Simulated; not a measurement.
Isolated molecules relaxed with PBE0-D4/def2-TZVP; ΔE leaves out vibrations. CCSD(T)/CBS adds triple-zeta CCSD(T) − MP2 to the extrapolated MP2 energy (def2 sets, frozen cores). DFT in def2-TZVPP. B3LYP here is the variant with VWN-RPA as its local correlation; programs differ in this. For Ga outer-core shells are correlated without core-valence functions, which leaves a few kJ/mol of doubt a bond. Scalar relativity is left out up to krypton. One conformer a species, not always the lowest.

Reaction (formal exchange of groups at the Si–C bond): `O[SiH2]C(F)F` + `CC(F)[O][GaH][NH2]` → `[NH2][GaH][O][SiH2]O` + `CC(F)C(F)F`

```json
{"level": "PBE-D4", "ΔE (kJ/mol)": "-158.8", "difference from CCSD(T)/CBS": "23.0"}
{"level": "r2SCAN-D4", "ΔE (kJ/mol)": "-174.2", "difference from CCSD(T)/CBS": "7.6"}
{"level": "PBE0-D4", "ΔE (kJ/mol)": "-170.4", "difference from CCSD(T)/CBS": "11.4"}
{"level": "B3LYP-D4", "ΔE (kJ/mol)": "-171.7", "difference from CCSD(T)/CBS": "10.1"}
{"level": "ωB97X-V", "ΔE (kJ/mol)": "-173.3", "difference from CCSD(T)/CBS": "8.5"}
{"level": "ωB97M-V", "ΔE (kJ/mol)": "-176.1", "difference from CCSD(T)/CBS": "5.7"}
{"level": "B2PLYP", "ΔE (kJ/mol)": "-177.3", "difference from CCSD(T)/CBS": "4.5"}
{"level": "PBE", "ΔE (kJ/mol)": "-157.0", "difference from CCSD(T)/CBS": "24.8"}
{"level": "r2SCAN", "ΔE (kJ/mol)": "-173.8", "difference from CCSD(T)/CBS": "8.0"}
{"level": "PBE0", "ΔE (kJ/mol)": "-168.8", "difference from CCSD(T)/CBS": "13.0"}
{"level": "B3LYP", "ΔE (kJ/mol)": "-168.8", "difference from CCSD(T)/CBS": "13.0"}
{"level": "HF/def2-TZVPP", "ΔE (kJ/mol)": "-189.4", "difference from CCSD(T)/CBS": "-7.6"}
{"level": "MP2/def2-TZVPP", "ΔE (kJ/mol)": "-188.2", "difference from CCSD(T)/CBS": "-6.4"}
{"level": "SCS-MP2/def2-TZVPP", "ΔE (kJ/mol)": "-185.7", "difference from CCSD(T)/CBS": "-3.9"}
{"level": "CCSD/def2-TZVPP", "ΔE (kJ/mol)": "-183.8", "difference from CCSD(T)/CBS": "-2.0"}
{"level": "CCSD(T)/def2-TZVPP", "ΔE (kJ/mol)": "-181.8", "difference from CCSD(T)/CBS": "0.0"}
{"level": "HF/def2-QZVPP", "ΔE (kJ/mol)": "-190.4", "difference from CCSD(T)/CBS": "-8.6"}
{"level": "MP2/def2-QZVPP", "ΔE (kJ/mol)": "-188.5", "difference from CCSD(T)/CBS": "-6.7"}
{"level": "SCS-MP2/def2-QZVPP", "ΔE (kJ/mol)": "-186.1", "difference from CCSD(T)/CBS": "-4.3"}
{"level": "HF/CBS(def2)", "ΔE (kJ/mol)": "-190.5", "difference from CCSD(T)/CBS": "-8.7"}
{"level": "MP2/CBS(def2)", "ΔE (kJ/mol)": "-188.1", "difference from CCSD(T)/CBS": "-6.3"}
{"level": "CCSD/CBS(def2)", "ΔE (kJ/mol)": "-183.7", "difference from CCSD(T)/CBS": "-1.9"}
{"level": "CCSD(T)/CBS", "ΔE (kJ/mol)": "-181.8", "difference from CCSD(T)/CBS": "0"}
```

Largest T1 diagnostic among the species: 0.014.

From PBE to PBE0 (25 % exact exchange), in def2-TZVPP and without D4, ΔE moves by −11.8 kJ/mol.

CCSD(T)/CBS has its own doubt, a few kJ/mol and more with outer-core shells, so smaller differences from it don't rank the levels.

Wall-clock times of runs on species here (9 to 13 atoms): PBE-D4/def2-TZVPP single point (4 runs), 0.7 to 6.5 s each on 2 to 4 threads, plus one NVIDIA H100 GPU for one of the runs; r2SCAN-D4/def2-TZVPP single point (4 runs), 1.2 to 6 s each on 2 to 4 threads, plus one NVIDIA H100 GPU for one of the runs; wB97X-V/def2-TZVPP single point (4 runs), 1.9 to 9.5 s each on 2 to 4 threads, plus one NVIDIA H100 GPU for one of the runs; wB97M-V/def2-TZVPP single point (4 runs), 2.5 to 14 s each on 2 to 4 threads, plus one NVIDIA H100 GPU for one of the runs; PBE0-D4/def2-TZVP relaxation (4 runs), 7.5 to 71 s each on 2 to 4 threads, plus one NVIDIA H100 GPU for one of the runs; CCSD(T)/def2-TZVPP single point (4 runs), 20 s to 6 min each on 2 to 4 threads, plus one NVIDIA H100 GPU for one of the runs. They ran on various AMD EPYC and Arm Neoverse processors. The hosts and some GPUs were shared with other jobs. The program was a development build.
